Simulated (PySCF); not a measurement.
Cost of excited-state runs on `O=S(=O)(O)[C@H]1CS1`, C₂H₄O₃S₂

Geometry:
| atom | x (Å) | y (Å) | z (Å) |
| --- | --- | --- | --- |
| O1 | 1.645 | 1.357 | -1.064 |
| S2 | 0.921 | 0.682 | -0.037 |
| O3 | 0.487 | 1.398 | 1.112 |
| O4 | 1.831 | -0.571 | 0.431 |
| C5 | -0.462 | -0.235 | -0.719 |
| C6 | -1.552 | -0.489 | 0.241 |
| S7 | -1.882 | 0.806 | -0.958 |
| H8 | 2.730 | -0.481 | 0.107 |
| H9 | -0.183 | -0.933 | -1.494 |
| H10 | -2.141 | -1.390 | 0.141 |
| H11 | -1.390 | -0.142 | 1.254 |

PySCF with density fitting, on 1 thread of an Arm Neoverse V1, shared host. Command: `OMP_NUM_THREADS=1 python excited_run.py task.json out`

(1) How long does this run take, and how much memory?
- magnetisability and related constants, B97-2/pcSseg-1; isotopologues

Answers

(1) 
| run | level | basis functions | wall time | peak memory (GiB) |
| --- | --- | --- | --- | --- |
| magnetisability and related constants | B97-2/pcSseg-1 | 153 | 19 s | 0.72 |

Times from a shared host are rough.
